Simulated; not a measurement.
Problem. These are the eigenvalues of the occupied orbitals of an atom or ion with whole-number occupations (eV). Calculated with a radial shooting solver on a logarithmic mesh with Libxc functionals: Dirac Kohn-Sham, exchange-only PBE, spin-unpolarised, spherical densities, finite nucleus; Fermi nuclear charge, rms radius of each element as measured or else 0.836 A^(1/3) + 0.57 fm.

1s1/2: -132176.0
2s1/2: -25579.56
2p1/2: -24760.17
2p3/2: -19763.85
3s1/2: -6916.122
3p1/2: -6535.059
3p3/2: -5367.136
3d3/2: -4762.851
3d5/2: -4533.293
4s1/2: -2154.868
4p1/2: -1978.815
4p3/2: -1664.348
4d3/2: -1384.445
4d5/2: -1327.488
4f5/2: -959.5230
4f7/2: -943.8837
5s1/2: -827.1752
5p1/2: -753.9517
5p3/2: -667.7938
5d3/2: -556.2400
5d5/2: -541.8162

Which element is it, and in what charge state? The configuration may be excited. Open shells, if any, fill j = l - 1/2 first.

Solution. Z = 97, berkelium, charge +21: Bk21+ in [Xe] 4f14 5d8. The list shows which subshells hold electrons but not how many an open one holds; the 1s level, -4857.4 hartree, gives Z - s = 98.6 by -(Z - s)^2/2, which with screening and relativity narrows Z to a few neighbours, and the depths of the outer levels then fix element, charge and occupations together.

Run time: the run behind this needed 0.16 s of wall time on one thread (processor not recorded).
